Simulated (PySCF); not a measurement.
Geometry (Å), atoms numbered from 1 in this order:
```xyz
14

Zn    1.4256    0.5790   -0.1372
H     2.3747    0.8699   -1.3335
S     0.9187   -1.3245    1.1846
C     1.1583   -2.8019    0.1479
Zn   -1.2587   -0.4842    0.7558
H    -2.6260   -1.0924    0.3333
S    -0.3561    1.6977    0.9433
C    -1.1948    2.7866   -0.2500
H     0.8171   -2.6438   -0.8831
H     0.5969   -3.6366    0.5885
H     2.2265   -3.0552    0.1395
H    -0.5822    3.6862   -0.3955
H    -1.3522    2.2950   -1.2183
H    -2.1670    3.0804    0.1679
```

No solvent, single conformer, relativity neglected, equivalent nuclei averaged. PBE0-D3(BJ)/def2-SVP geometry; shieldings: GIAO B3LYP/pcSseg-1 (pcSseg-2 on Zn); PySCF 2.14.

δ = σ(ref) − σ, references computed at the same level: TMS for 13C (σ = 179.24 ppm) and 1H (σ = 31.38 ppm); 33S (σ = 485.41 ppm) vs CS2.

| atoms | nucleus | count | δ (ppm) |
| --- | --- | --- | --- |
| H2/H6 | 1H | 2 | 4.87 |
| H9/H10/H11/H12/H13/H14 | 1H | 6 | 2.23 |
| C4/C8 | 13C | 2 | ? |
| S3/S7 | 33S | 2 | ? |

Estimate the values marked ?.

Answers


- C4/C8: 14.2 ppm, carbon bonded to S, 3 H
- S3/S7: -128 ppm, sulfur bonded to C, 2 Zn

Shifts are as computed, not scaled to solution data. Of 1309 compounds with measured shifts, 239 miss one by over three times the rms of a fit or turn the order of signals round; such compounds aren't used in these exercises.

Cost: the B3LYP/pcSseg-1 Zn:pcSseg-2 NMR shielding run behind this (14 atoms in its input) needed 52 s (wall time) on one thread of Arm Neoverse V2, with a peak memory of 1.4 GiB. The host was shared with other jobs, which can slow a run.
